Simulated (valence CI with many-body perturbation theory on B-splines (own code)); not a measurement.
# Energy levels of At45+

Computed by valence CI with perturbative core correlation (CI+MBPT): four valence electrons over a frozen Dirac-Fock core [Kr], radial functions for each j: 7 s, 7 p, 8 d, 6 f, 4 g, 1 h, with the one-electron correlation potential Σ1, the two-electron term Σ2, the three-electron term Σ3, Breit, model QED; selected CI, second order for the rest, scaled by the run's own slope (own B-spline code, finite nucleus).

The last digits are not significant, and no measured levels were compared; by estimate large intervals hold to a few tenths of a per cent, small ones and those within an open d or f shell to about a per cent. Excitations out of the core, of the other parity, are not computed and may begin above about 160 eV (a cautious bound); beyond it only levels of the ground parity were kept, without lifetimes.

Levels 1 to 34 of 34, with energies above the lowest level, (4d3/2^4) J=0. "Leading %" is the weight of the configuration and term that name the level; weights of strongly mixed levels are sums over their largest components and can fall short. In the jj column 3d3/2^4 stands for four electrons in 3d with j = 3/2. Lifetimes count E1, E2, E3, M1 and M2 decay at the calculated energies, and are blank where another channel may lead or the interval is too uncertain; long ones can be off by a factor of two.

```csv
No.,Configuration,Term,J,E (cm⁻¹),Leading %,Second component,Lifetime,g,Leading jj
1,4d4,3P,0,0,60,25 % 4d4 5D,,,4d3/2^4 (99 %)
2,4d4,5D,1,273460,56,44 % 4d4 3P,2.01 μs,1.495,4d3/2^3 4d5/2 (99 %)
3,4d4,3F,4,322510,28,25 % 4d4 1G,,1.061,4d3/2^3 4d5/2 (99 %)
4,4d4,5D,2,331950,30,19 % 4d4 3D,319 μs,1.194,4d3/2^3 4d5/2 (96 %)
5,4d4,3F,3,344040,31,20 % 4d4 3G,10.4 ms,1.110,4d3/2^3 4d5/2 (97 %)
6,4d4,5D,0,581080,67,23 % 4d4 1S,845 ns,,4d3/2^2 4d5/2^2 (98 %)
7,4d4,5D,2,581830,56,13 % 4d4 1D,1.17 μs,1.304,4d3/2^2 4d5/2^2 (97 %)
8,4d4,3H,4,594790,40,34 % 4d4 5D,1.99 μs,1.143,4d3/2^2 4d5/2^2 (99 %)
9,4d4,5D,3,599480,49,30 % 4d4 3G,2.01 μs,1.186,4d3/2^2 4d5/2^2 (96 %)
10,4d4,3H,5,617150,66,34 % 4d4 3G,4.01 μs,1.084,4d3/2^2 4d5/2^2 (100 %)
11,4d4,1I,6,631210,54,46 % 4d4 3H,9.51 ms,1.070,4d3/2^2 4d5/2^2 (100 %)
12,4d4,3D,1,633180,44,39 % 4d4 3P,2.08 μs,1.058,4d3/2^2 4d5/2^2 (98 %)
13,4d4,3F,3,645390,45,22 % 4d4 3D,3.03 μs,1.060,4d3/2^2 4d5/2^2 (98 %)
14,4d4,3G,4,650090,53,40 % 4d4 1G,,1.033,4d3/2^2 4d5/2^2 (99 %)
15,4d4,3F,2,654940,34,29 % 4d4 3P,6.51 μs,1.073,4d3/2^2 4d5/2^2 (98 %)
16,4d4,3F,2,702530,52,28 % 4d4 3P,1.67 μs,0.974,4d3/2^2 4d5/2^2 (98 %)
17,4d4,3F,4,720670,65,29 % 4d4 1G,6.13 μs,1.179,4d3/2^2 4d5/2^2 (98 %)
18,4d4,1D,2,767450,46,27 % 4d4 3P,27.1 μs,1.105,4d3/2^2 4d5/2^2 (96 %)
19,4d4,3P,0,829190,51,49 % 4d4 1S,5.18 μs,,4d3/2^2 4d5/2^2 (91 %)
20,4d4,5D,4,903340,40,24 % 4d4 3H,948 ns,1.174,4d3/2 4d5/2^3 (97 %)
21,4d4,3F,3,907070,41,33 % 4d4 5D,849 ns,1.213,4d3/2 4d5/2^3 (98 %)
22,4d4,3D,1,925970,47,29 % 4d4 3P,687 ns,1.026,4d3/2 4d5/2^3 (98 %)
23,4d4,3G,5,933520,66,34 % 4d4 3H,1.71 μs,1.138,4d3/2 4d5/2^3 (100 %)
24,4d4,3H,6,937820,54,46 % 4d4 1I,2.04 μs,1.085,4d3/2 4d5/2^3 (100 %)
25,4d4,3F,2,962110,45,37 % 4d4 3P,1.08 μs,1.061,4d3/2 4d5/2^3 (97 %)
26,4d4,3D,3,970080,36,30 % 4d4 1F,1.44 μs,1.087,4d3/2 4d5/2^3 (99 %)
27,4d4,1S,0,996560,72,23 % 4d4 3P,1.85 μs,,4d3/2 4d5/2^3 (89 %)
28,4d4,3P,1,1023100,87,10 % 4d4 3D,1.21 μs,1.399,4d3/2 4d5/2^3 (99 %)
29,4d4,3F,3,1024600,63,33 % 4d4 1F,1.70 μs,1.058,4d3/2 4d5/2^3 (100 %)
30,4d4,1G,4,1029100,63,24 % 4d4 3F,1.53 μs,1.051,4d3/2 4d5/2^3 (98 %)
31,4d4,1D,2,1040600,57,26 % 4d4 3P,1.68 μs,1.117,4d3/2 4d5/2^3 (94 %)
32,4d4,3F,4,1249800,46,21 % 4d4 1G,674 ns,1.168,4d5/2^4 (98 %)
33,4d4,1D,2,1285100,31,25 % 4d4 3D,658 ns,1.124,4d5/2^4 (97 %)
34,4d4,3P,0,1377300,55,41 % 4d4 1S,,,4d5/2^4 (95 %)
```

The ionisation energy to 4d3 4F_3/2 of the next ion comes out as 2374.7 eV (NIST: 2373 ± 4 eV (theoretical)). All 34 levels together are meant to be complete up to 1292500 cm⁻¹.

The run behind this took 89 s of wall time on one thread of Intel Xeon at 2.3 GHz. The host was shared with other jobs, which can slow a run.
